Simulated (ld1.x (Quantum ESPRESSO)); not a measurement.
## Building the RRKJ potential for Fe (Z = 26) (PBE, scalar-relativistic).

iron, norm-conserving RRKJ (Kleinman–Bylander form), made with ld1.x (Quantum ESPRESSO) 7.5 (PBE, scalar-relativistic). Core [Ar], reference 3d6 4s0 4p0 (charge +2). Waves: 4s (bound, empty): rc 1.65 bohr; 3d (bound): rc 1.50 bohr; 4f channel at 0.5 Ry: rc 2.65 bohr; 4p (bound, empty): rc 2.80 bohr. Local part: the p channel. Core correction: Bessel-smoothed model core inside 0.85 bohr.

Problem. Does the generator finish with these settings?

Solution. No. ld1.x (Quantum ESPRESSO) 7.5 stopped with "compute_chi: n is too large": the Bessel-function wave could not be built (negative determinant in compute_phi), and the routine for χ then failed on it.

Time and hardware: the calculation behind this lasted 0.08 s of wall time on one thread (processor not recorded).
